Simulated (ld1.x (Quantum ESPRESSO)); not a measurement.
# Bi (Z = 83): PAW pseudisation with PBE, scalar-relativistic reference atom.

ld1.x (Quantum ESPRESSO) 7.5 input, shortened:

```
&input
   title='Bi', zed=83., rel=1, dft='PBE', iswitch=3,
   config='[Xe] 4f14 5d10 6s1.75 6p3.25'
 /
 &inputp
   pseudotype=3, lpaw=.true., tm=.true., lloc=-1, rcloc=1.10,
   nlcc=.true.,
   which_augfun='PSQ', rmatch_augfun_nc=.true.
 /
6
5S  1  0   2.00   0.00  1.10  1.50  0.0
6S  2  0   1.75   0.00  1.10  1.50  0.0
5P  2  1   6.00   0.00  1.25  1.40  0.0
6P  3  1   3.25   0.00  1.25  1.40  0.0
5D  3  2  10.00   0.00  1.00  1.10  0.0
5D  3  2   0.00  -0.95  1.00  1.10  0.0
 &test
   configts(1)='5s2 5p6 5d10 6s1.75 6p3.25'
 /
```

All-electron outer shells of the reference configuration (PBE, scalar-relativistic, ld1.x):

```tsv
shell	level (eV)	outermost node (bohr)	outermost maximum (bohr)
4d	-430.51	0.19	0.38
5s	-158.24	0.44	0.77
4f	-153.04	–	0.34
5p	-96.30	0.48	0.86
5d	-27.50	0.51	1.03
6s	-14.74	0.98	1.86
6p	-4.74	1.14	2.44
```

Calculated quality:

- Cutoffs needed: 90 Ry and 180 Ry (the cutoffs (Ry, on a coarse ladder) from which the occupation-weighted sum of valence levels, in a spherical-Bessel basis at the reference potential, stays within 10 and 1 mRy of its value at 400 Ry)
- Ghost test: ghost state, extra bound levels that the all-electron valence spectrum of the same l lacks: s at -18.3 eV; a true bound ghost makes a file unfit for plane-wave use (spherical-Bessel basis up to 400 Ry, 20 bohr box)
- Configuration tests: test run stopped at test 2 of 7 (negative rho)
- Lowest eigenvalue of the overlap operator: 0.04 (p channel)
- Density cutoff estimated by the generator: 419 Ry

Generation and tests took about 2.6 s on one core of a shared server CPU.
